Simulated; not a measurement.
Geometry (Å), basis def2-TZVPPD:
```xyz
4

Au     0.00000     0.00000    -0.02299
Cl     0.00000     0.00000     2.22759
O      0.00000     0.00000    -3.05909
C      0.00000     0.00000    -1.93007
```

Output of a run of the program:

```
WARN dft: RAYON_NUM_THREADS=1 ignored (pool sized by the plan → 1); use --threads N
Functional definition: HF
integrals: 0.11 GiB planned
1384 factors; their error is unknown
mean field: 0.88 GiB planned
mean field evaluation 1: about -19234.4283 eV, gradient 2.5e1 eV
mean field evaluation 2: about -19236.1998 eV, gradient 1.8e1 eV
mean field evaluation 4: about -19237.3508 eV, gradient 1.6e0 eV
mean field evaluation 8: about -19237.4245 eV, gradient 2.4e-1 eV
mean field evaluation 16: about -19237.7930 eV, gradient 4.3e-3 eV
mean field evaluation 32: about -19237.8705 eV, gradient 6.0e-5 eV
mean field evaluation 64: about -19237.8664 eV, gradient 2.3e0 eV
mean field evaluation 96: about -19237.2405 eV, gradient 6.2e-1 eV
mean field evaluation 128: about -19237.2845 eV, gradient 3.8e-1 eV
mean field evaluation 160: about -19237.6739 eV, gradient 7.5e0 eV
mean field evaluation 192: about -19236.1294 eV, gradient 1.9e0 eV
mean field evaluation 224: about -19237.7904 eV, gradient 1.6e0 eV
mean field evaluation 256: about -19237.8498 eV, gradient 2.5e-1 eV
mean field evaluation 288: about -19230.6128 eV, gradient 5.3e0 eV
mean field -19238.36980192 eV, -706.9970499852 hartree, gradient 2.9e-6 eV, S^2 2.016066; 5 other end points of the search recorded, 0 dependent functions left out
reference -19238.36980192 eV, -706.9970499852 hartree; 26, 24 occupied and 161, 163 virtual orbitals, 1384 factors
Total energy: -19238.36980192 eV, -706.9970499852 hartree
```

### Question
Write an input that produces this run.

### Answer
One answer among several that fit: 
```yaml
crystal:
  periodic: [false, false, false]
  atoms:
    - {symbol: Au, position_ang: [-0.00000000, -0.00000000, -0.02298669]}
    - {symbol: Cl, position_ang: [0.00000000, 0.00000000, 2.22759416]}
    - {symbol: O, position_ang: [-0.00000000, -0.00000000, -3.05909148]}
    - {symbol: C, position_ang: [-0.00000000, -0.00000000, -1.93007001]}
basis:
  gaussian:
    orbitals: def2-TZVPPD.json
hamiltonian:
  xc: hf
magnetization: {spin_polarized: true, initial_magnetization: 2}
``` A basis named .json is the Basis Set Exchange file of that set.

Keys are those of the program.
